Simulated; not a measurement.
All-electron atom: the radium ion Ra82+ in [He] 2s2 2p2. Calculated with a radial shooting solver on a logarithmic mesh with Libxc functionals: non-relativistic Kohn-Sham, PBE, spin-polarised, spherical densities, point nucleus; open shells are filled with parallel spins first (spin-orbit coupling, left out, can overturn this in heavy ions); relativity is left out, which matters for an element this heavy.

Unscreened Slater integrals over Kohn-Sham orbitals (cm^-1). They are taken over the spin-up orbitals. Empty in this configuration: 3s.

F0(2p,2p): 3402400
F2(2p,2p): 1642200
F0(2p,2s): 3050800
G1(2p,2s): 1673000
F0(2p,1s): 4562200
G1(2p,1s): 930500
F0(2p,3s): 1615800
G1(2p,3s): 174520
F0(2s,2s): 2837400
F0(2s,1s): 3962400
G0(2s,1s): 407360
F0(2s,3s): 1569000
G0(2s,3s): 138200
F0(1s,1s): 1.2000e+07
F0(1s,3s): 1851300
G0(1s,3s): 104510
F0(3s,3s): 1236600

Derived for the open shells (J is the average intra-shell exchange parameter used in DFT+U). 2p: J = F2/5 = 328400 cm^-1.

The run behind this needed 0.16 s of wall time on one thread (processor not recorded).
